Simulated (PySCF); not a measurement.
Molfile (atoms numbered from 1):
```
C6H11F3
     RDKit          3D

 20 19  0  0  0  0  0  0  0  0999 V2000
   -1.7810   -0.3065   -0.6382 C   0  0  0  0  0  0  0  0  0  0  0  0
   -0.4566    0.0688    0.0322 C   0  0  0  0  0  0  0  0  0  0  0  0
   -0.2911    1.5898    0.0301 C   0  0  0  0  0  0  0  0  0  0  0  0
   -0.5281   -0.4327    1.4697 C   0  0  0  0  0  0  0  0  0  0  0  0
    0.5955   -0.0835    2.1876 F   0  0  0  0  0  0  0  0  0  0  0  0
    0.6703   -0.6365   -0.7417 C   0  0  0  0  0  0  0  0  0  0  0  0
    2.0944   -0.4611   -0.2705 C   0  0  0  0  0  0  0  0  0  0  0  0
    2.5057    0.8218   -0.4312 F   0  0  0  0  0  0  0  0  0  0  0  0
    2.8971   -1.2343   -1.0446 F   0  0  0  0  0  0  0  0  0  0  0  0
   -1.9434   -1.3964   -0.6393 H   0  0  0  0  0  0  0  0  0  0  0  0
   -1.7903    0.0334   -1.6846 H   0  0  0  0  0  0  0  0  0  0  0  0
   -2.6336    0.1661   -0.1263 H   0  0  0  0  0  0  0  0  0  0  0  0
    0.5983    1.8990    0.5928 H   0  0  0  0  0  0  0  0  0  0  0  0
   -1.1726    2.0692    0.4843 H   0  0  0  0  0  0  0  0  0  0  0  0
   -0.1894    1.9693   -0.9978 H   0  0  0  0  0  0  0  0  0  0  0  0
   -0.6245   -1.5327    1.4962 H   0  0  0  0  0  0  0  0  0  0  0  0
   -1.4030    0.0064    1.9791 H   0  0  0  0  0  0  0  0  0  0  0  0
    0.4788   -1.7224   -0.7493 H   0  0  0  0  0  0  0  0  0  0  0  0
    0.6542   -0.3083   -1.7947 H   0  0  0  0  0  0  0  0  0  0  0  0
    2.2584   -0.7396    0.7812 H   0  0  0  0  0  0  0  0  0  0  0  0
  1  2  1  0
  2  3  1  0
  2  4  1  0
  4  5  1  0
  2  6  1  0
  6  7  1  0
  7  8  1  0
  7  9  1  0
  1 10  1  0
  1 11  1  0
  1 12  1  0
  3 13  1  0
  3 14  1  0
  3 15  1  0
  4 16  1  0
  4 17  1  0
  6 18  1  0
  6 19  1  0
  7 20  1  0
M  END
```

Geometry: PBE0-D3(BJ)/def2-SVP; GIAO shifts from PySCF, gas phase, non-relativistic, averaged over equivalent atoms.

At PBE0/pcSseg-1 (208 basis functions, 70 s wall time on 1 thread of an Arm Neoverse N1, shared host):
| atoms | δ (ppm) |
| --- | --- |
| C7 | 118.9 |
| C4 | 94.2 |
| C6 | 49.4 |
| C2 | 33.8 |
| C1/C3 | 26.0 |
| F8/F9 | -128.6 |
| F5 | -237.2 |
| H20 | 6.28 |
| H16/H17 | 4.18 |
| H18/H19 | 1.54 |
| H10/H11/H12/H13/H14/H15 | 0.96 |

Referencing at the same level of theory: ¹³C (184.41 ppm) and ¹H (31.27 ppm) vs TMS; CFCl3 for ¹⁹F (177.25 ppm).

Question: What do these become at wB97X-D/pcSseg-1?

Answer: 
```tsv
atoms	δ at wB97X-D/pcSseg-1	change
C7	118.9	+0.0
C4	94.3	+0.1
C6	49.3	-0.1
C2	33.7	-0.1
C1/C3	26.3	+0.3
F8/F9	-123.2	+5.4
F5	-231.3	+5.9
H20	6.23	-0.05
H16/H17	4.16	-0.02
H18/H19	1.53	-0.01
H10/H11/H12/H13/H14/H15	0.97	+0.01
```

Scale: TMS for ¹³C (184.54 ppm) and ¹H (31.38 ppm); CFCl3 for ¹⁹F (187.16 ppm) (reference shieldings calculated alike).

The largest change is at F5 (fluorine on an sp3 carbon). Cost: 208 basis functions, 82 s wall time on 1 thread of an Arm Neoverse N1, shared host. The order of the carbon signals is the same at both levels.

Unscaled 19F shifts against computed CFCl3 carry errors that often reach 10 to 50 ppm.
